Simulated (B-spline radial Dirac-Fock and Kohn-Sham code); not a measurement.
Fm²⁺: K-LL lines in intermediate coupling

System: the Fm²⁺ ion, 1s2 2s2 2p6 3s2 3p6 3d10 4s2 4p6 4d10 4f14 5s2 5p6 5d10 5f12 6s2 6p6, inside a Watson sphere of charge -2 and radius 2.2 Å (a model of the Madelung potential; inside it an electron's potential energy is raised by 13.1 eV).

The run's input, task.json:

```json
{"items": [{
  "Z": 100,
  "q": 2,
  "cfg": [[1, 0, 2], [2, 0, 2], [2, 1, 6], [3, 0, 2], [3, 1, 6], [3, 2, 10], [4, 0, 2], [4, 1, 6], [4, 2, 10], [4, 3, 14], [5, 0, 2], [5, 1, 6], [5, 2, 10], [5, 3, 12], [6, 0, 2], [6, 1, 6]],
  "A": 257,
  "rrms": 5.8852,
  "watson": [-2, 2.2],
  "do": ["binding", "quiet", "double"]
}]}
```

Command: `python xray_run.py task.json out`

Model: Dirac-Fock (average of configuration) total-energy differences with a finite nucleus, the Breit interaction including its frequency dependence, and self-energy and vacuum-polarisation corrections. Program: a B-spline atomic structure program. The two-hole levels come from diagonalising the Coulomb interaction among the jj configurations; intensities are independent-particle Coulomb rates. Kinetic energies are from the vacuum level. No correlation. Open outer shells are spectators and are not coupled to the holes. The rates lack the Breit term, which in heavy atoms raises K-L1L1 and K-L1L2. Labels follow the leading weight; the literature often keeps the label of the LS limit.

```
kinetic energy (eV)  J  leading jj holes (weight)  leading LS term (weight)  intensity (%)
            86365.7  0                L1L1 (1.00)                ¹S0 (1.00)           17.9
            87307.6  1                L1L2 (1.00)                ³P1 (0.65)           26.6
            87367.7  0                L1L2 (1.00)                ³P0 (1.00)            5.3
            88128.8  0                L2L2 (1.00)                ³P0 (0.66)            2.2
            93076.8  1                L1L3 (1.00)                ¹P1 (0.65)            9.6
            93200.0  2                L1L3 (1.00)                ³P2 (1.00)            3.2
            94012.0  2                L2L3 (1.00)                ¹D2 (0.67)           27.3
            94046.6  1                L2L3 (1.00)                ³P1 (1.00)            0.3
            99775.9  0                L3L3 (1.00)                ¹S0 (0.66)            0.6
            99848.6  2                L3L3 (1.00)                ³P2 (0.67)            7.0
```

The strongest line, by its leading LS label ¹D2, lies at 94012.0 eV. The mean weight of the leading component is 1.00 in jj and 0.80 in LS coupling, so jj labels describe these levels better.

Values without a named source are computed, but for edge energies of neutral atoms, which are taken from tables.
